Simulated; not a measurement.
`C[O][GeH]([CH3])[SeH]` + `CC(C)(C)N` → `C[O][GeH]([CH3])[NH]C(C)(C)C` + H₂Se  (ligand exchange at a Ge–Se bond)

Program: an electronic-structure code. Geometries: PBE0-D4/def2-TZVP. ΔE: electronic, gas phase. CCSD(T)/CBS adds triple-zeta CCSD(T) − MP2 to the extrapolated MP2 energy (def2 sets, frozen cores). DFT in def2-TZVPP. B3LYP here is the variant with VWN-RPA as its local correlation; programs differ in this. For Ge, Se outer-core shells are correlated without core-valence functions, which leaves a few kJ/mol of doubt a bond. Scalar relativity is left out up to krypton. One conformer a species, not always the lowest.

| level | ΔE (kJ/mol) | difference from CCSD(T)/CBS |
| --- | --- | --- |
| PBE-D4 | 57.3 | 9.5 |
| PBE0-D4 | 56.4 | 8.6 |
| B3LYP-D4 | 51.2 | 3.4 |
| ωB97X-V | 47.4 | -0.4 |
| ωB97M-V | 48.9 | 1.1 |
| B2PLYP | 54.5 | 6.7 |
| PBE | 64.3 | 16.5 |
| r2SCAN | 58.0 | 10.2 |
| PBE0 | 62.9 | 15.1 |
| HF/def2-TZVPP | 58.3 | 10.5 |
| MP2/def2-TZVPP | 46.0 | -1.8 |
| SCS-MP2/def2-TZVPP | 45.6 | -2.2 |
| HF/def2-QZVPP | 58.3 | 10.5 |
| MP2/def2-QZVPP | 48.6 | 0.8 |
| MP2/CBS(def2) | 50.5 | 2.7 |
| CCSD/CBS(def2) | 49.3 | 1.5 |
| CCSD(T)/CBS | 47.8 | 0 |

Largest T1 diagnostic among the species: 0.011.

The D4 term adds −10.0 kJ/mol with B3LYP and −6.5 kJ/mol with PBE0; it sums over pairs of atoms, weighted by their polarisabilities, and B3LYP, whose exchange is more repulsive, gets the larger term. In def2-TZVPP, CCSD(T) changes the Hartree–Fock value by −15.0 kJ/mol (the triples alone add −1.4 kJ/mol) and MP2 changes it by −12.3 kJ/mol.

CCSD(T)/CBS has its own doubt, a few kJ/mol and more with outer-core shells, so smaller differences from it don't rank the levels.

Wall-clock times of runs on species here (3 to 26 atoms): B97M-V/def2-TZVPP single point (3 runs), 2.3 to 14 s each on 2 to 6 threads, plus one NVIDIA H100 GPU for one of the runs; PBE0-D4/def2-TZVP vibrational analysis (2 runs), 4.5 s to 5.1 min each on 2 to 4 threads. The processor was AMD EPYC 7R13 (where recorded). Some hosts and some GPUs were shared, so the times are rough. The program was a development build.
